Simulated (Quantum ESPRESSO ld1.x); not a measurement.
Values are calculated unless marked as measured or tabulated.
All-electron atom: the radium ion Ra2+ in [Rn].

Code: ld1.x of Quantum ESPRESSO 7.5. Model: scalar-relativistic Kohn-Sham, LDA (Slater exchange, Perdew-Zunger correlation), spin-polarised, spherical densities, point nucleus.

Energy parts (eV):
total: -679222.1
kinetic: 785676.9
electron-nucleus: -1708122.3
Hartree: 254741.3
exchange-correlation: -11518.1

Orbitals (lengths in bohr, moments of r in powers of bohr; <r^-3> diverges for s and p1/2):
1s: occ. 2; eigenvalue (eV) -104178; <r^2> 0.0002961; <r> 0.01456
2s: occ. 2; eigenvalue (eV) -19157.0; <r^2> 0.004451; <r> 0.06119
2p: occ. 6; eigenvalue (eV) -16142.0; <r^-3> 39410; <r^2> 0.003898; <r> 0.05641
3s: occ. 2; eigenvalue (eV) -4761.06; <r^2> 0.02854; <r> 0.1579
3p: occ. 6; eigenvalue (eV) -3914.60; <r^-3> 9392; <r^2> 0.03015; <r> 0.1612
3d: occ. 10; eigenvalue (eV) -3130.44; <r^-3> 1084; <r^2> 0.02503; <r> 0.1463
4s: occ. 2; eigenvalue (eV) -1176.68; <r^2> 0.1335; <r> 0.3440
4p: occ. 6; eigenvalue (eV) -899.799; <r^-3> 2409; <r^2> 0.1546; <r> 0.3690
4d: occ. 10; eigenvalue (eV) -604.630; <r^-3> 250.6; <r^2> 0.1702; <r> 0.3845
4f: occ. 14; eigenvalue (eV) -285.369; <r^-3> 54.35; <r^2> 0.1772; <r> 0.3877
5s: occ. 2; eigenvalue (eV) -255.094; <r^2> 0.5973; <r> 0.7309
5p: occ. 6; eigenvalue (eV) -172.131; <r^-3> 531.1; <r^2> 0.7651; <r> 0.8253
5d: occ. 10; eigenvalue (eV) -81.7546; <r^-3> 42.56; <r^2> 1.130; <r> 0.9958
6s: occ. 2; eigenvalue (eV) -47.5622; <r^2> 3.099; <r> 1.665
6p: occ. 6; eigenvalue (eV) -28.8668; <r^-3> 78.07; <r^2> 4.763; <r> 2.059

The highest occupied level is 6p at -28.867 eV. Summed over all electrons, <r^2> = 57.76 bohr^2, which gives a Langevin (diamagnetic) susceptibility term of -45.7 x 10^-6 cm^3/mol. The density falls to 0.001 e/bohr^3 at r = 3.92 bohr. For comparison, the ionisation energy in NIST's Atomic Spectra Database is 31 eV (theoretical). In exact Kohn-Sham theory the highest level is minus the ionisation energy, but local and semilocal functionals leave it too shallow, through self-interaction and a potential that decays too fast; potentials with the right tail come closer.

Beside tabulated values, note that scalar-relativistic runs lack spin-orbit coupling.

Time and hardware: the calculation behind this took 0.87 s of wall time on one thread (processor not recorded).
